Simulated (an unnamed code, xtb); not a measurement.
# Ligand exchange: C4H10 + C2H9BN2 → C4H11N + C2H8BN

Gas-phase species: C4H10 (isobutane) `CC(C)C`, singlet; C2H9BN2 `CN(C)BN`, singlet; C4H11N `CC(C)(C)N`, singlet; C2H8BN `BN(C)C`, singlet. The partners trade H for NH2: C–H and B–NH2 bonds give way to C–NH2 and B–H.

Shapes, held fixed at every level: PBE0-D4/def2-TZVP. Flexible molecules stand in one conformer, not always the lowest. Programs: unnamed code, xtb 6.7.1, xtb 6.7.1 later snapshot. The zero-point and thermal change to 298 K, harmonic and unscaled (PBE0-D4/def2-TZVP), is -4.6 kJ/mol.

```csv
level,kind,ΔH(298 K) (kJ/mol),less CCSD(T)/CBS estimate
GFN1-xTB,semi-empirical,+125.7,-5.5
HF/def2-SVP,Hartree–Fock,+144.4,+13.2
PBE-D4/def2-TZVPP,GGA,+136.3,+5.1
PBE0-D4/def2-TZVPP,global hybrid,+138.6,+7.4
r2SCAN0-D4/def2-TZVPP,global hybrid,+140.6,+9.4
wB97M-V/def2-TZVPP,range-separated hybrid,+135.1,+3.9
CCSD(T)/def2-TZVPP,coupled cluster or CI,+129.7,-1.5
CCSD(T)/CBS estimate,coupled cluster or CI,+131.2,0.0
```

The highest level, CCSD(T)/CBS estimate, gives ΔH(298 K) = +131.2 kJ/mol; the levels span +125.7 to +144.4. The column of differences is taken from that level and isn't an error. No measured value is set beside it here. The CBS estimate extrapolates MP2 from def2-TZVPP and def2-QZVPP and adds CCSD(T) − MP2 in the triple-zeta set, cores frozen.
